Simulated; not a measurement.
Input:
A basis named .json is the Basis Set Exchange file of that set.

Input:
```yaml
crystal:
  periodic: [false, false, false]
  atoms:
    - {symbol: Bi, position_ang: [-0.00000000, -0.00000000, -1.31947480]}
    - {symbol: Bi, position_ang: [0.00000000, 0.00000000, 1.31947480]}
basis:
  gaussian:
    orbitals: def2-QZVPPD.json
    fitting: {mean_field: def2-universal-jkfit, correlation: def2-QZVPPD-RIFIT.json}
total_charge: 1
magnetization: {spin_polarized: true, initial_magnetization: 1}
correlation: {method: mp2, electrons: outside_noble_gas}
```

**Question.** What final total energy does it print?

**Answer.** -427.05835 Eh (RI-MP2/def2-QZVPPD). The basis has 176 functions.

This state (charge 1, doublet) is run at the relaxed geometry of the species with charge 0 and multiplicity 1.

The determinant is spin-contaminated: <S^2> is 1.42 against 0.75 for a pure state.
